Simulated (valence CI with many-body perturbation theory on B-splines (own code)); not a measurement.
Results of a calculation; reference values are marked as such.
Run record, Bk³²⁺

Method: relativistic CI+MBPT: five valence electrons over a frozen Dirac-Fock core [Kr] 4d10 4f14, a basis of 9 s, 9 p, 8 d, 6 f, 3 g, 1 h functions for each j, with the one-electron correlation potential Σ1 (screened to all orders), the two-electron term Σ2, the three-electron term Σ3, Breit, model QED; selected single and double excitations, second order for the rest (own B-spline code, finite nucleus).

Command, and the settings that its task file holds:

```sh
python run_cv.py task.json out
```

```
atom Bk  Z=97  mass_number=247  rms_radius_fm=5.8153
core [Kr] 4d10 4f14
valence 5s2 5p3
avg = 1
basis = M
breit = 1
cap = 40000
capref = 1200
cscale = 1
de = 0.0
dress = 0
eps = 2e-08
h = 0.27
hh = 1
l2 = 3
lcore = 6
maxit = 60
n2 = 5
natural = 1
nlev = 45
nno = [5, 5, 5, 4, 2, 1]
nroot = 26
nsp = [4, 4, 3, 2, 1, 0]
pt2 = 1
qed = 1
rpa = 1
s1 = 1
s2 = 1
s3 = 1
screen = 1
tol = 2e-05
```

Roughly how long does this run take on one core of Arm Neoverse V1, and how much memory?

2.9 min on 1 thread of Arm Neoverse V1, with other jobs on the host, peak memory 1.3 GiB.

Log. The first blocks belong to the next ion, which gives the ionisation energy. Fields: 2J, parity (1 odd), roots, reference size, generating configurations, candidates as configurations/state functions, variational space P, stored matrix elements, Davidson steps; e2 is the range of second-order energies in hartree. The first line gives the box (bohr), its intervals, the orbitals and the steps of their self-consistent field. Window is the range of levels sought, series limit the energy at which the first omitted orbital would enter, core excitation an estimate of the first excitation out of the core, left out the lowest levels not solved, and shifts from estimates the range by which levels moved from their first estimate, all in cm⁻¹.

```
rmax 5.7 intervals 59 orbitals 63 references ['5s2 5p3', '5s 5p4', '5s2 5p2 5d', '5p5', '5s 5p3 5d'] scf 4 t 1.3
2J=0 par=0 roots 2 ref 16 generators 5 cand 7452/11763 P 1759/2472 nnz 0 it 5
2J=0 par=0 roots 2 ref 16 generators 10 cand 11790/22298 P 2382/3469 nnz 1.3e+06 it 5
   second order: generators 20 cand 17539/32757 e2 -0.00003 -0.00002
reference levels 595, estimated 36, window 1688358 1/cm; series limit 5048088, core excitation 2110448
2J=3 par=1 roots 4 ref 47 generators 12 cand 22399/195429 P 1932/8000 nnz 6.5e+06 it 5
2J=3 par=1 roots 4 ref 47 generators 22 cand 37400/460927 P 6118/33868 nnz 8.4e+07 it 6
   second order: generators 42 cand 46240/617298 e2 -0.00030 -0.00006
2J=5 par=1 roots 2 ref 44 generators 8 cand 22731/220104 P 1675/7999 nnz 6.5e+06 it 4
2J=5 par=1 roots 2 ref 44 generators 21 cand 43730/657199 P 5136/32403 nnz 7.9e+07 it 5
   second order: generators 34 cand 51939/846587 e2 -0.00028 -0.00014
2J=1 par=1 roots 2 ref 30 generators 6 cand 17414/91458 P 2121/7991 nnz 6.4e+06 it 5
2J=1 par=1 roots 2 ref 30 generators 15 cand 34337/252141 P 5260/21449 nnz 3.5e+07 it 5
   second order: generators 29 cand 43230/327710 e2 -0.00018 -0.00009
2J=3 par=0 roots 4 ref 93 generators 8 cand 18904/177841 P 1798/8000 nnz 6.4e+06 it 5
2J=3 par=0 roots 4 ref 93 generators 23 cand 37447/422517 P 6233/36198 nnz 9.9e+07 it 7
   second order: generators 40 cand 53975/771691 e2 -0.00022 -0.00008
2J=5 par=0 roots 4 ref 103 generators 7 cand 18445/216665 P 1667/7996 nnz 6.2e+06 it 6
2J=5 par=0 roots 4 ref 103 generators 22 cand 39666/558594 P 6107/39983 nnz 1.2e+08 it 11
   second order: generators 39 cand 57696/1098657 e2 -0.00033 -0.00015
2J=1 par=0 roots 3 ref 56 generators 8 cand 20829/118363 P 2233/7994 nnz 6.2e+06 it 5
2J=1 par=0 roots 3 ref 56 generators 19 cand 30277/198850 P 5878/23631 nnz 4.2e+07 it 6
   second order: generators 32 cand 51443/441705 e2 -0.00013 -0.00009
2J=7 par=0 roots 2 ref 83 generators 3 cand 12139/183388 P 1352/7990 nnz 7.4e+06 it 5
2J=7 par=0 roots 2 ref 83 generators 16 cand 40861/592900 P 4745/38134 nnz 1.3e+08 it 5
   second order: generators 33 cand 55244/1028484 e2 -0.00023 -0.00023
left out: unestimated 2458920, estimated 1901015, shifts from estimates -49 to 23
operators 7.3
```

The Davidson iterations converged.

No measured spectrum was set against this ion. As an estimate, large intervals hold to a few tenths of a per cent, small ones and those within an open d or f shell to about a per cent. The list stops below the first excitations out of the core.

* Valence energy: -229.8193 hartree
* Ionisation energy: 1062.8 eV (NIST: 1080 ± 50 eV (theoretical))
* Reference configurations for the orbitals: 5s2 5p3, 5s 5p4, 5s2 5p2 5d, 5p5, 5s 5p3 5d
* Radial orbitals: 63
* Box radius: 5.71 bohr
* Largest variational space: 39983
* Lowest levels: (5s^2 5p1/2^2 5p3/2) J=3/2 0.00, (5s^2 5p1/2 5p3/2^2) J=3/2 94.88, (5s^2 5p1/2 5p3/2^2) J=5/2 98.49, (5s^2 5p1/2 5p3/2^2) J=1/2 103.16, (5s^2 5p1/2^2 5d3/2) J=3/2 119.98, (5s^2 5p1/2^2 5d5/2) J=5/2 141.88, (5s 5p1/2^2 5p3/2^2) J=5/2 172.79, (5s 5p1/2^2 5p3/2^2) J=1/2 182.59, (5s 5p1/2^2 5p3/2^2) J=3/2 183.55, (5s^2 5p3/2^3) J=3/2 198.75 eV

Levels are named by their leading jj configuration (3d3/2^4 stands for four electrons in 3d with j = 3/2), which in mixed levels can hold well under half, so a name can repeat and another be missing.
